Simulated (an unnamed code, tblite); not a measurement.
Cost and result up the ladder for trans-[Co(H2O)2(CN)4]- (C4H4CoN4O2⁻) (15 atoms). The state is a singlet with charge -1. Geometry: PBE-D4/def2-SVP.

```
atom   x (Å)   y (Å)   z (Å)
 Co1   0.000   0.000   0.000
  O2   0.805  -0.588   1.739
  H3   1.662  -0.108   1.623
  H4   1.021  -1.507   1.446
  O5  -0.808   0.589  -1.737
  H6  -1.026   1.507  -1.442
  H7  -1.663   0.107  -1.619
  C8  -1.713  -0.762   0.356
  N9  -2.824  -1.164   0.361
 C10   1.715   0.760  -0.355
 N11   2.827   1.159  -0.361
 C12   0.599  -1.684  -0.668
 N13   1.036  -2.764  -0.867
 C14  -0.598   1.686   0.666
 N15  -1.034   2.767   0.859
```

The unnamed code on 4 threads of AMD EPYC 7R43 on a shared host; xTB runs through tblite. Times are rough, summed over both states, and most runs start from the orbitals of an earlier one. No level here is sound enough to serve as a yardstick. The other state is a triplet at its own geometry.

The xTB rows come from tblite. HOMO above LUMO, or a gap near zero within one spin, warns that the state may not be the lowest or that an electron is smeared out. The name describes the singlet; other states may take another shape.

Run but left out: HF/STO-3G (singlet: restricted singlet, unstable in another Hartree–Fock run and untested here); HF/def2-SVPD, MP2/def2-SVPD (singlet: restricted singlet, unstable towards broken spin symmetry).

xTB has no spin-polarisation term.

```tsv
level	functions	wall time	triplet − singlet (eV)	remarks
GFN2-xTB	53	–	0.49	–
GFN1-xTB	57	–	1.22	–
LDA (SPW92)/def2-TZVPD (with forces)	460	64 s	1.10	gap within one spin near zero (triplet), restricted SCF unstable in HF (singlet)
PBE-D4/def2-TZVPD	460	86 s	0.56	restricted SCF unstable in HF (singlet)
```
